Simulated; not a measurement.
The gradient vanishes at this geometry of SiO(CH3)2.

```xyz
10

Si    -0.5086     0.0000     0.6128
O     -1.5141     0.0000     1.7779
C     -1.0307     0.0000    -1.1850
H     -0.1765     0.0000    -1.8757
H     -1.6553    -0.8833    -1.3854
H     -1.6553     0.8833    -1.3854
C      1.3476     0.0000     0.8356
H      1.6107     0.0000     1.9003
H      1.7911    -0.8851     0.3525
H      1.7911     0.8851     0.3525
```
Charge 0, spin multiplicity 1.

**Question.** Minimum or saddle, according to PBE/def2-TZVP, restricted as run?

**Answer.** First-order saddle, 68i cm⁻¹. Modes (cm⁻¹): 68i, 94, 214, 248, 277, 607 (the lowest ones). The lowest imaginary mode moves mainly H6, H5, H4. Stepping along it and relaxing lowers the energy by 1.05 kJ/mol: the bonds are kept, in a shape that is trigonal planar (that point against this one: another conformation, C–Si–C–H torsions 59/180° against 0/59/122/180°), and the point group is then C2v (minimum).
